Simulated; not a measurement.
Consider the formal exchange of groups at a Te–B bond: `OB[TeH]` + `FCS` → `FC(S)[TeH]` + `BO`.

Isolated molecules relaxed with PBE0-D4/def2-TZVP; ΔE leaves out vibrations. CCSD(T)/CBS adds triple-zeta CCSD(T) − MP2 to the extrapolated MP2 energy (def2 sets, frozen cores). This one scheme is used for every species. DFT in def2-TZVPP. Elements past krypton have def2 core potentials. For Te outer-core shells are correlated without core-valence functions, which leaves a few kJ/mol of doubt a bond. One conformer a species, not always the lowest.

`OB[TeH]`:

Z-matrix (Å, degrees):
```
B
Te 1 2.170
O 1 1.347 2 123.3
H 1 1.193 2 118.6 3 -180.0
H 2 1.653 1 92.1 3 180.0
H 3 0.960 1 116.4 2 -0.0
```

`FCS`:

Z-matrix (Å, degrees):
```
C
S 1 1.789
F 1 1.375 2 113.1
H 1 1.090 2 110.8 3 121.5
H 1 1.092 2 106.3 3 -118.9
H 2 1.342 1 96.6 3 -76.4
```

`FC(S)[TeH]`:

Cartesian coordinates in Å:
```
F 1.183 0.277 1.321
C 0.247 -0.069 0.375
S -0.918 1.238 0.056
Te 1.361 -0.496 -1.440
H -0.249 -0.976 0.714
H -1.634 1.088 1.189
H 0.011 -1.062 -2.216
```

`BO`:

Z-matrix (Å, degrees):
```
B
O 1 1.348
H 1 1.196 2 116.8
H 1 1.202 2 120.7 3 -180.0
H 2 0.961 1 113.5 3 180.0
```

| level | ΔE (kJ/mol) | difference from CCSD(T)/CBS |
| --- | --- | --- |
| BLYP-D4 | 90.2 | -6.9 |
| ωB97X-V | 98.9 | 1.8 |
| PBE0 | 108.2 | 11.1 |
| r2SCAN0 | 109.7 | 12.6 |
| CAM-B3LYP | 100.8 | 3.7 |
| LC-ωPBE | 105.9 | 8.8 |
| RPA@PBE/def2-TZVPP | 94.7 | -2.4 |
| MP2/def2-TZVPP | 100.5 | 3.4 |
| CCSD/def2-TZVPP | 102.6 | 5.5 |
| MP2/CBS(def2) | 96.8 | -0.3 |
| CCSD(T)/CBS | 97.1 | 0 |

Largest T1 diagnostic among the species: 0.014.

Leaving LDA and LC-ωPBE aside and taking each functional with its dispersion term where it has one, the values, not all of them listed here, spread over 18.5 kJ/mol, from BLYP-D4 to r2SCAN0-D4. The D4 term adds −5.5 kJ/mol with B3LYP and −2.9 kJ/mol with PBE0; it sums over pairs of atoms, weighted by their polarisabilities, and B3LYP, whose exchange is more repulsive, gets the larger term. From PBE to PBE0 (25 % exact exchange), in def2-TZVPP and without D4, ΔE moves by +4.5 kJ/mol.

B3LYP here is the variant with VWN-RPA as its local correlation; programs differ in this.

CCSD(T)/CBS has its own doubt, a few kJ/mol and more with outer-core shells, so smaller differences from it don't rank the levels.

Wall-clock times of runs on species here (5 to 7 atoms): BLYP-D4/def2-TZVPP single point (4 runs), 0.65 to 7.5 s each; PBE0-D4/def2-TZVPP single point (4 runs), 0.65 to 6.5 s each; r2SCAN0-D4/def2-TZVPP single point (4 runs), 1.3 to 8.5 s each; wB97X-V/def2-TZVPP single point (4 runs), 2.3 to 17 s each; CCSD(T)/def2-TZVPP single point (4 runs), 2.5 s to 2.5 min each; PBE0-D4/def2-TZVP vibrational analysis (4 runs), 13 s to 2.5 min each. They ran on 2 threads of Arm Neoverse V1 or Intel Xeon at 2.5 GHz (where recorded). Some hosts were shared with other jobs. The program was a development build.
